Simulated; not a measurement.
Reactions of CH$_{4}$AlBrFN (`C[NH][Al]([F])[Br]`).

Gas-phase electronic energies from the program, PBE0-D4/def2-TZVP geometries. CBS: MP2 limit from def2 TZ/QZ plus the TZ coupled-cluster correction, frozen cores. This one scheme is used for every species. DFT in def2-TZVPP. For Br, Ge outer-core shells are correlated without core-valence functions, which leaves a few kJ/mol of doubt a bond. Scalar relativity is left out up to krypton. Each species was taken in one conformer, which may not be the lowest.

```tsv
reaction	PBE0-D4 (kcal/mol)	CCSD(T)/CBS(def2) (kcal/mol)
`C[NH][Al]([F])[Br]` + `CB(F)[SiH3]` → `[F][Al]([F])[Br]` + `CNB(C)[SiH3]`	-20.7	-21.9
`C[NH][Al]([F])[Br]` + `[OH][GeH2][F]` → `[OH][Al]([F])[Br]` + `C[NH][GeH2][F]`	-5.0	-6.0
`C[NH][Al]([F])[Br]` + `F[C]1(S)[NH][AlH]1` → `CS[C]1(F)[NH][AlH]1` + `[NH2][Al]([F])[Br]`	-9.7	-10.2
`C[NH][Al]([F])[Br]` + CH₃OH → `C[O][Al]([F])[Br]` + CH₃NH₂	-8.4	-9.0
`C[NH][Al]([F])[Br]` + `B1CN[SiH2]1` → `CN1CB[SiH2]1` + `[NH2][Al]([F])[Br]`	-5.4	-5.1
`C[NH][Al]([F])[Br]` + `C#CC` → `[F][AlH][Br]` + `CC#CNC`	30.5	35.6
`C[NH][Al]([F])[Br]` + `OC(F)(F)F` → `C[NH][Al]([OH])[F]` + `FC(F)(F)Br`	21.0	19.3
```

Largest T1 diagnostic: 0.015, for `F[C]1(S)[NH][AlH]1`.

Wall times of runs on species here: CCSD(T)/def2-TZVPP single point (21 runs), 2.3 s to 17 min each. They ran on 2 to 4 threads of various AMD EPYC, Arm Neoverse and Intel Xeon processors (where recorded), plus one NVIDIA H100 GPU for 2 of the runs. Some shared hosts and GPUs; development build.
